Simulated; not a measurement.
`BCCO` + `[NH2][GaH2]` → `B[NH][GaH2]` + `CCO` at 298.15 K and 1 bar (ligand exchange at a B–C bond).

Gas-phase electronic energies from the program, PBE0-D4/def2-TZVP geometries. CBS: MP2 limit from def2 TZ/QZ plus the TZ coupled-cluster correction, frozen cores. For Ga outer-core shells are correlated without core-valence functions, which leaves a few kJ/mol of doubt a bond. Scalar relativity is left out up to krypton. One conformer a species, not always the lowest.

```csv
species,CCSD(T)/CBS energy (Eh),H − E (kJ/mol),S (J/(mol·K))
`BCCO`,-180.25388,254.1,309.0
`[NH2][GaH2]`,-1981.05479,115.2,263.8
`B[NH][GaH2]`,-2006.47671,151.2,298.6
`CCO`,-154.88256,224.2,269.4
```

H − E and S are ideal-gas, rigid-rotor, harmonic terms from PBE0-D4/def2-TZVP, for one conformer and one mirror image of each species. 1 Eh = 2625.50 kJ/mol, R = 8.31446 J/(mol·K).

Question: By hand: ΔE, ΔH, ΔS and ΔG.

Answer: ΔE = (-2006.47671) + (-154.88256) − (-180.25388) − (-1981.05479) = -0.05060 Eh = -132.9 kJ/mol. Δ(H − E) = 151.2 + 224.2 − 254.1 − 115.2 = 6.1, so ΔH = -126.8 kJ/mol. ΔS = 298.6 + 269.4 − 309.0 − 263.8 = -4.8 J/(mol·K). ΔG = -126.8 − 298.15 × (-4.8)/1000 = -125.4 kJ/mol.

Question: By hand: the equilibrium constant, and the temperature at which ΔG would vanish if ΔH and ΔS stayed fixed.

Answer: log₁₀ K = −ΔG/(RT ln 10) = 22.0. ΔG = 0 at ΔH/ΔS = 26417 K, far beyond where these terms or the molecules hold.

The number of gas molecules stays the same, so ΔS is small and ΔH decides. A doubt of 5 kJ/mol in ΔE shifts log₁₀ K by 0.9 here. Other conformers and mirror images would add mixing entropy, several J/(mol·K) or more a flexible species. These are equilibria of isolated gas molecules and say nothing of rates. Largest T1 diagnostic: 0.014 (customary marks: 0.02 for closed shells, 0.045 for open ones).

Wall-clock times of runs on species here (6 to 11 atoms): PBE0-D4/def2-TZVP relaxation (4 runs), 2.3 to 24 s each; PBE0-D4/def2-TZVP vibrational analysis (4 runs), 11 to 84 s each. They ran on 2 to 4 threads of various AMD EPYC, Arm Neoverse and Intel Xeon processors (where recorded). Some hosts were shared, so the times are rough. The program was a development build.
